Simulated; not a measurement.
Consider the redistribution: `O=C=[N][Hf]([F])([F])[F]` + `CO[SiH](F)S` → `[F][Hf]([F])([F])[SH]` + `CO[SiH](F)N=C=O`.

Program: an electronic-structure code. Geometries: PBE0-D4/def2-TZVP. ΔE: electronic, gas phase. CCSD(T)/CBS adds triple-zeta CCSD(T) − MP2 to the extrapolated MP2 energy (def2 sets, frozen cores). DFT in def2-TZVPP. B3LYP here is the variant with VWN-RPA as its local correlation; programs differ in this. Elements past krypton have def2 core potentials. For Hf outer-core shells are correlated without core-valence functions, which leaves a few kJ/mol of doubt a bond. Each species was taken in one conformer, which may not be the lowest.

**Question.** Is it downhill or uphill in electronic energy at CCSD(T)/CBS, and by how much? (Best estimate.)

**Answer.** The program gave: Downhill: ΔE = -4.5 kJ/mol.

**Question.** What do these levels give: B3LYP-D4, BHLYP-D4, B2PLYP, PBE, HF/def2-SVP, HF/def2-TZVPP? (An estimate is asked.)

**Answer.** Computed: B3LYP-D4 -4.7, BHLYP-D4 -7.2, B2PLYP -4.8, PBE -0.6, HF/def2-SVP -0.4, HF/def2-TZVPP -7.3 kJ/mol.

Largest T1 diagnostic among the species: 0.017.

At CCSD(T), def2-SVP lies +11.4 kJ/mol from the extrapolated value and def2-TZVPP +0.8 kJ/mol. In def2-TZVPP, CCSD(T) changes the Hartree–Fock value by +3.6 kJ/mol (the triples alone add +0.2 kJ/mol) and MP2 changes it by +3.2 kJ/mol. From BLYP to BHLYP (50 % exact exchange), in def2-TZVPP and without D4, ΔE moves by −4.6 kJ/mol.

Wall-clock times of runs on species here (6 to 11 atoms): BHLYP-D4/def2-TZVPP single point (4 runs), 1.4 to 7.5 s each on 2 to 4 threads, plus one NVIDIA H100 GPU for one of the runs; PBE0-D4/def2-TZVP vibrational analysis (4 runs), 45 s to 4.4 min each on 2 to 4 threads, plus one NVIDIA H100 GPU for one of the runs. They ran on various AMD EPYC and Intel Xeon processors (where recorded). Some hosts and some GPUs were shared with other jobs. The program was a development build.
